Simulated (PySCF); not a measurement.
An unknown is described by computed data only.

Formula: C6H11ClOSi2.

| Property | Result |
| --- | --- |
| 13C NMR | chemical shifts (computed TMS as zero) by class: 118.4 (1 C), 116.5 (1 C), 69.5 (1 C), 50.3 (1 C), 41.4 (1 C), -4.9 (1 C) ppm [GIAO PBE0/pcSseg-1] |
| NMR, other nuclei | isotropic shieldings of nuclei other than C and H, by class: 296 (1 O), 365 (1 Si), 418 (1 Si), 851 (1 Cl) ppm [GIAO PBE0/pcSseg-1] |
| Rotational structure | rotational constants A, B, C: 1.907, 0.306, 0.290 GHz [GFN2-xTB] |
| Dipole | 2.45 D [PBE0/pcSseg-1] |
| 1H NMR | chemical shifts (computed TMS as zero) by class: 4.93 (1 H), 4.44 (1 H), 4.41 (1 H), 4.37 (1 H), 4.35 (1 H), 3.60 (1 H), 2.23 (1 H), 1.94 (1 H), 0.35 (3 H) ppm [GIAO PBE0/pcSseg-1] |

Electronic properties: PySCF, gas phase, density fitting. Levels stand in brackets. Isolated species at its GFN2-xTB geometry (one conformer only). NMR classes are plain means over equivalent atoms (diastereotopic ones count apart unless rotation or inversion swaps them), as if these changed places fast.

Problem. Give a SMILES that accounts for the data.

Solution. Numbering: `[CH3:1][SiH2:2][C:3]#[C:4][Si@@H:5]1[O:6][CH2:7][CH2:8][C@H:9]1[Cl:10]`. Its formula, C6H11ClOSi2, gives 3 degrees of unsaturation: 1 ring and 2 π bonds in the structure found. 6 carbons fall into 6 classes; from least to most shielded: alkyne carbon [C3] (118.4 ppm), alkyne carbon [C4] (116.5 ppm), ring sp3 carbon bound to oxygen [C7] (69.5 ppm), sp3 C–Cl carbon [C9] (50.3 ppm), ring CH2 carbon [C8] (41.4 ppm), Si-methyl carbon [C1] (-4.9 ppm). Hydrogen classes from least to most shielded: 1 H on an oxygen-bound silicon, Si5 (4.93 ppm), 1 H on an SiH2 silicon, Si2 (4.44 ppm), 1 H on an SiH2 silicon, Si2 (4.41 ppm), 1 H on an sp3 carbon bound to oxygen, C7 (4.37 ppm), 1 H on an sp3 carbon bound to oxygen, C7 (4.35 ppm), 1 H on an sp3 C–Cl carbon, C9 (3.60 ppm), 1 H on a ring CH2 carbon, C8 (2.23 ppm), 1 H on a ring CH2 carbon, C8 (1.94 ppm), 3 H on an Si-methyl carbon, C1 (0.35 ppm). The other shieldings belong to: 296 ppm, silyl ether oxygen [O6]; 365 ppm, oxygen-bound silicon [Si5]; 418 ppm, SiH2 silicon [Si2]; 851 ppm, alkyl chlorine [Cl10]. The optimised geometry has point group C1 and is an asymmetric top. Structure: `C[SiH2]C#C[Si@@H]1OCC[C@H]1Cl`. Computed isomers that give other values at the same levels: `CC#C/C(=C\[SiH2]OC)[SiH2]Cl` (13C chemical shifts (computed TMS as zero) by class: 160.5 (1 C), 146.3 (1 C), 109.3 (1 C), 84.8 (1 C), 53.8 (1 C), 6.3 (1 C) ppm); `CC#C[SiH2]/C=C/[Si@@H](Cl)OC` (13C chemical shifts (computed TMS as zero) by class: 159.4 (1 C), 157.8 (1 C), 115.4 (1 C), 80.8 (1 C), 52.4 (1 C), 6.2 (1 C) ppm); `CC#C[SiH2]/C=C\[Si@@H](Cl)OC` (13C chemical shifts (computed TMS as zero) by class: 156.8 (1 C), 156.2 (1 C), 112.2 (1 C), 84.4 (1 C), 51.1 (1 C), 6.1 (1 C) ppm). The assignments are read from this structure; whether some other isomer fits the data as well wasn't checked. The mirror image fits equally.

Time and hardware: 4 timed runs behind this (PBE0/pcSseg-1 NMR shielding; inputs of 21 atoms) took 65 s to 1.7 min of wall time each, on one thread of Arm Neoverse N1 or Intel Xeon Platinum 8488C. The hosts were shared with other jobs, which can slow a run.
